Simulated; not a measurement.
**Nudged elastic band run: BBrFH₃**

Input:

```yaml
crystal:
  periodic: [false, false, false]
  atoms:
    - { symbol: B, position_ang: [-0.008345, 0.313797, -0.077704] }
    - { symbol: F, position_ang: [-0.015054, 0.654005, 1.205024] }
    - { symbol: H, position_ang: [1.060226, 0.236688, -0.631469] }
    - { symbol: H, position_ang: [-1.073275, 0.164696, -0.623693] }
    - { symbol: Br, position_ang: [0.10041, -2.737603, 0.940508] }
    - { symbol: H, position_ang: [0.080738, -1.914783, 2.109634] }
basis:
  gaussian: { orbitals: def2-SVP }
hamiltonian:
  xc: b3lyp
  dispersion: d4
neb:
  order_check: false
  images: 2
  f_tol: 0.05
  max_iterations: 60
  climbing: false
  final_atoms:
    - { symbol: B, position_ang: [0.01658862, -0.41448236, -0.15618024] }
    - { symbol: F, position_ang: [0.0069141, 0.13425976, 1.7275488] }
    - { symbol: H, position_ang: [1.05798311, 0.0845804, -0.47044381] }
    - { symbol: H, position_ang: [-1.05933955, 0.01224717, -0.46051388] }
    - { symbol: Br, position_ang: [0.08463845, -2.35518273, 0.21548427] }
    - { symbol: H, position_ang: [0.03791527, -0.74462224, 2.06640485] }
  initial_path:
    images:
      - { positions_ang: [[-0.008345, 0.313797, -0.077704], [-0.015054, 0.654005, 1.205024], [1.060226, 0.236688, -0.631469], [-1.073275, 0.164696, -0.623693], [0.10041, -2.737603, 0.940508], [0.080738, -1.914783, 2.109634]] }
      - { positions_ang: [[-0.00394339, 0.10719945, -0.02289581], [-0.00599857, 0.21147018, 1.51797605], [1.03917922, 0.08683931, -0.60423211], [-1.04598142, 0.05866343, -0.60145081], [0.10208407, -2.39271402, 0.79628405], [0.05936009, -1.35465835, 1.83661863]] }
      - { positions_ang: [[0.00436782, -0.13556034, -0.04905456], [0.00132413, 0.03822176, 1.69215099], [1.03843159, 0.03613678, -0.55055705], [-1.04133627, 0.00784715, -0.54705777], [0.09682688, -2.26524059, 0.55460948], [0.04508585, -0.96460477, 1.82220892]] }
      - { positions_ang: [[0.01658862, -0.41448236, -0.15618024], [0.0069141, 0.13425976, 1.7275488], [1.05798311, 0.0845804, -0.47044381], [-1.05933955, 0.01224717, -0.46051388], [0.08463845, -2.35518273, 0.21548427], [0.03791527, -0.74462224, 2.06640485]] }
```

Run as:

```bash
$ dft run input.yaml --threads 1 --pin off --max-ram 2048MiB --backend cpu --events-out ev --progress --plain --runs-dir out
```

Output, in part (warnings, iteration lines, the closing report on the highest movable image, with atoms numbered from 0):

```
NEB end point (image 0): max|allowed force component| = 1.755e-2 eV/Å (the criterion of neb.relax_end_points is 1.000e-2)
NEB end point (image 3): max|allowed force component| = 1.527e-2 eV/Å (the criterion of neb.relax_end_points is 1.000e-2)
NEB iter   1: max|band force component| = 3.443e0 eV/Å  barrier→ = 1.2716 eV  barrier← = 0.5643 eV  Δτ_max = 0.1901 Å  (96 SCF iters)
NEB iter   2: max|band force component| = 2.237e0 eV/Å  barrier→ = 1.1712 eV  barrier← = 0.4638 eV  Δτ_max = 0.0898 Å  (59 SCF iters)
NEB iter   3: max|band force component| = 1.071e0 eV/Å  barrier→ = 1.1711 eV  barrier← = 0.4637 eV  Δτ_max = 0.1312 Å  (56 SCF iters)
NEB iter   4: max|band force component| = 1.707e0 eV/Å  barrier→ = 1.0932 eV  barrier← = 0.3858 eV  Δτ_max = 0.0346 Å  (54 SCF iters)
NEB iter   5: max|band force component| = 1.199e0 eV/Å  barrier→ = 1.0486 eV  barrier← = 0.3412 eV  Δτ_max = 0.0452 Å  (58 SCF iters)
NEB iter   6: max|band force component| = 3.993e-1 eV/Å  barrier→ = 0.9924 eV  barrier← = 0.2851 eV  Δτ_max = 0.0303 Å  (58 SCF iters)
NEB iter   7: max|band force component| = 2.196e-1 eV/Å  barrier→ = 0.9746 eV  barrier← = 0.2673 eV  Δτ_max = 0.0231 Å  (56 SCF iters)
NEB iter   8: max|band force component| = 1.271e-1 eV/Å  barrier→ = 0.9682 eV  barrier← = 0.2608 eV  Δτ_max = 0.0117 Å  (58 SCF iters)
NEB iter   9: max|band force component| = 4.990e-2 eV/Å  barrier→ = 0.9666 eV  barrier← = 0.2592 eV  Δτ_max = 0.0000 Å  (101 SCF iters)
Total energy: -73478.27742907 eV, -2700.2768901531 hartree
Atom 0 at     0.010423    -0.172238     0.035468 Å, force    -0.005606     0.088101     0.104222 eV/Å
Atom 1 at     0.005241     0.161289     1.526316 Å, force     0.000368     0.026752    -0.059804 eV/Å
Atom 2 at     1.066351     0.083609    -0.464090 Å, force    -0.005222     0.018825    -0.032833 eV/Å
Atom 3 at    -1.064702     0.011971    -0.454367 Å, force     0.003008     0.022336    -0.037194 eV/Å
Atom 4 at     0.082959    -2.326524     0.600081 Å, force     0.002834    -0.031098     0.113487 eV/Å
Atom 5 at     0.044427    -1.041306     1.678893 Å, force     0.004617    -0.124916    -0.087878 eV/Å
Dipole moment:     0.001887    -0.041427     0.133907 e Å
```

The forces met the threshold. No image climbed, so the highest image needn't sit at the top of the path. So few images can step over the top or miss a turn of the path. The orbitals stay closed-shell, which can raise the energy where a bond breaks towards radicals; this wasn't checked here.

Final band (atoms are numbered from 1 in the order of the input):

```
image  path coordinate (Å)  energy (eV)  B1–F2 (Å)  Br5–H6 (Å)  B1–Br5 (Å)
    0                 0.00         0.00       1.33        1.43        3.22
    1                 0.72         0.13       1.35        1.44        2.82
    2                 1.44         0.97       1.53        1.68        2.23
    3                 2.17         0.71       1.96        2.45        1.98
```

Run time: 19 s on 1 thread of AMD EPYC 9R45 96-Core Processor (Zen 5), on a shared host, peak memory 0.2 GiB.
